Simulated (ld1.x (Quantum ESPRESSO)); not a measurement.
## Pseudopotential generation for copper (Cu): RRKJ, PBE, fully relativistic.

The input file (ld1.x (Quantum ESPRESSO) 7.5):

```
&input
   title='Cu', zed=29., rel=2, dft='PBE', iswitch=3,
   config='[Ar] 3d9.5 4s0 4p0', rel_dist='average',
   nld=5, rlderiv=1.70, eminld=-12.0, emaxld=5.0, deld=0.04
 /
 &inputp
   pseudotype=2, tm=.false., rho0=0.02, lloc=0,
   nlcc=.true., new_core_ps=.true.,
   file_pseudopw='Cu.UPF', file_wfcaegen='ae.wfc', file_wfcncgen='nc.wfc', file_beta='beta', file_chi='chi'
 /
3
3P  2  1   6.00   0.00  0.60  0.60  0.0
3D  3  2   9.50   0.00  1.55  1.55  0.0
3S  1  0   2.00   0.00  1.10  1.10  0.0
 &test
   configts(1)='3s2 3p6 3d9.5 4s0 4p0'
 /
```

Command:

```bash
ld1.x < Cu.in > Cu.out
```

Resulting log (shortened: banner, matrices, multipoles, cross overlaps and the repeated all-electron block are left out):

```
Program LD1 v.7.5
     --------------------------- All-electron run ----------------------------

     Cu
     dirac relativistic calculation

     atomic number is 29.00
     dft =PBE   lsd =0 sic =0 latt =0  beta=0.20 tr2=1.0E-14
     Exchange-correlation= PBE
                           (   1   4   3   4   0   0   0)
     mesh =1199 r(mesh) = 100.25372 a.u. xmin = -7.00 dx = 0.01250
     1 Ry =  13.60569312 eV, c = 137.03599908

     n l j   nl                  e(Ry)          e(Ha)          e(eV)
     Spin orbit split results
     1 0 0.5 1S 1( 2.00)      -651.6038      -325.8019     -8865.5217
     2 0 0.5 2S 1( 2.00)       -79.2748       -39.6374     -1078.5883
     2 1 0.5 2P 1( 2.00)       -69.5943       -34.7971      -946.8781
     2 1 1.5 2P 1( 4.00)       -68.0878       -34.0439      -926.3811
     3 0 0.5 3S 1( 2.00)        -9.6487        -4.8244      -131.2778
     3 1 0.5 3P 1( 2.00)        -6.6473        -3.3237       -90.4416
     3 1 1.5 3P 1( 4.00)        -6.4574        -3.2287       -87.8577
     3 2 1.5 3D 1( 3.80)        -1.5692        -0.7846       -21.3504
     3 2 2.5 3D 1( 5.70)        -1.5482        -0.7741       -21.0641
     4 0 0.5 4S 1( 0.00)        -1.2404        -0.6202       -16.8768
     4 1 0.5 4P 1( 0.00)        -0.7914        -0.3957       -10.7673
     4 1 1.5 4P 1( 0.00)        -0.7819        -0.3910       -10.6389
     Averaged results
     1 0     1S 1( 2.00)      -651.6038      -325.8019     -8865.5217
     2 0     2S 1( 2.00)       -79.2748       -39.6374     -1078.5883
     2 1     2P 1( 6.00)       -68.5899       -34.2950      -933.2134
     3 0     3S 1( 2.00)        -9.6487        -4.8244      -131.2778
     3 1     3P 1( 6.00)        -6.5207        -3.2604       -88.7190
     3 2     3D 1( 9.50)        -1.5566        -0.7783       -21.1786
     4 0     4S 1( 0.00)        -1.2404        -0.6202       -16.8768
     4 1     4P 1( 0.00)        -0.7851        -0.3925       -10.6817

     final scf error:  6.9E-15 reached in  26 iterations

     Etot =   -3308.570907 Ry,   -1654.285454 Ha,  -45015.400442 eV

     Ekin =    3365.972303 Ry,    1682.986152 Ha,   45796.386219 eV
     Encl =   -7942.420787 Ry,   -3971.210393 Ha, -108062.139876 eV
     Eh   =    1402.287591 Ry,     701.143796 Ha,   19079.094636 eV
     Exc  =    -134.410015 Ry,     -67.205008 Ha,   -1828.741419 eV

     normalization and overlap integrals

     s(1S/1S) =  1.000000  <r> =   0.0521  <r2> =    0.0037  r(max) =   0.0341
     s(2S/2S) =  1.000000  <r> =   0.2350  <r2> =    0.0652  r(max) =   0.1960
     s(2P/2P) =  1.000000  <r> =   0.2041  <r2> =    0.0512  r(max) =   0.1565
     s(2P/2P) =  1.000000  <r> =   0.2074  <r2> =    0.0528  r(max) =   0.1585
     s(3S/3S) =  1.000000  <r> =   0.7115  <r2> =    0.5855  r(max) =   0.6112
     s(3P/3P) =  1.000000  <r> =   0.7410  <r2> =    0.6495  r(max) =   0.6112
     s(3P/3P) =  1.000000  <r> =   0.7517  <r2> =    0.6683  r(max) =   0.6189
     s(3D/3D) =  1.000000  <r> =   0.9595  <r2> =    1.2341  r(max) =   0.5961
     s(3D/3D) =  1.000000  <r> =   0.9671  <r2> =    1.2548  r(max) =   0.6036
     s(4S/4S) =  1.000000  <r> =   2.4216  <r2> =    6.7080  r(max) =   2.0293
     s(4P/4P) =  1.000000  <r> =   3.0178  <r2> =   10.4770  r(max) =   2.5098
     s(4P/4P) =  1.000000  <r> =   3.0496  <r2> =   10.6926  r(max) =   2.5414

     ------------------------ End of All-electron run ------------------------

     --------------------- Generating NC pseudopotential ---------------------

      Generating local pot.: lloc=0, matching radius rcloc =   1.1000

      Computing core charge for nlcc:

       r > 0.33 : true rho core
      Core charge pseudized with two Bessel functions
      Integrated core pseudo-charge :   7.52

     Fully relativistic calculation: |psi|^2

     Wfc 3P LC norm =  0.99959221 SC norm =  0.00040765 missing  0.00000014

     Wfc 3P LC norm =  0.99960139 SC norm =  0.00039811 missing  0.00000050

     Wfc 3D LC norm =  0.99973807 SC norm =  0.00026190 missing  0.00000003

     Wfc 3D LC norm =  0.99974090 SC norm =  0.00025472 missing  0.00000437

      Wfc   3P  rcut= 0.596  Estimated cut-off energy=      487.21 Ry
      This function has    0 nodes for 0 < r <    0.596

      Wfc   3P  rcut= 0.596  Estimated cut-off energy=      486.65 Ry
      This function has    0 nodes for 0 < r <    0.596

      Wfc   3D  rcut= 1.541  Estimated cut-off energy=       99.11 Ry
      This function has    0 nodes for 0 < r <    1.541

      Wfc   3D  rcut= 1.541  Estimated cut-off energy=       99.08 Ry
      This function has    0 nodes for 0 < r <    1.541

     ------------------- End of pseudopotential generation -------------------

     Computing logarithmic derivative in   1.69295
     Computing logarithmic derivative in   1.69295
     Computing the partial wave expansion
       no projector for channel:   0
     R is outside the sphere for l=    1 j= 0.50
     R is outside the sphere for l=    1 j= 1.50
     R is outside the sphere for l=    2 j= 1.50
     R is outside the sphere for l=    2 j= 2.50

     ---------------------- Testing the pseudopotential ----------------------

     Cu
     dirac relativistic calculation

     atomic number is 29.00   valence charge is 19.00
     dft =PBE   lsd =0 sic =0 latt =0  beta=0.20 tr2=1.0E-14
     mesh =1199 r(mesh) = 100.25372 xmin = -7.00 dx = 0.01250

     n l  j  nl             e AE (Ry)       e PS (Ry)    De AE-PS (Ry)
     1 0 0.5 3S   1( 2.00)       -9.64874       -9.64873       -0.00000
     2 1 0.5 3P   1( 2.00)       -6.64733       -6.64733       -0.00000
     2 1 1.5 3P   1( 4.00)       -6.45742       -6.45743        0.00001
     3 2 1.5 3D   1( 3.80)       -1.56923       -1.56923       -0.00000
     3 2 2.5 3D   1( 5.70)       -1.54819       -1.54819        0.00000
     2 0 0.5 4S   1( 0.00)       -1.24042       -1.31962        0.07919  !
     3 1 0.5 4P   1( 0.00)       -0.79138       -0.80566        0.01428  !
     3 1 1.5 4P   1( 0.00)       -0.78194       -0.79553        0.01359  !

     eps = 5.8E-15  iter = 21

     Etot =   -3308.570907 Ry,   -1654.285454 Ha,  -45015.400442 eV
     Etotps =  -418.926960 Ry,    -209.463480 Ha,   -5699.791663 eV

     Ekin =     184.089044 Ry,      92.044522 Ha,    2504.659036 eV
     Encl =    -778.085431 Ry,    -389.042716 Ha,  -10586.391604 eV
     Ehrt =     310.736162 Ry,     155.368081 Ha,    4227.780859 eV
     Ecxc =     -82.520141 Ry,     -41.260071 Ha,   -1122.743721 eV
     (Ecc =     -45.092504 Ry,     -22.546252 Ha,    -613.514775 eV)
     Epseu=     -53.146593 Ry,     -26.573296 Ha,    -723.096233 eV

     ---------------------- End of pseudopotential test ----------------------
```

Generation and configuration tests took about 2 s on one core of a shared server CPU.
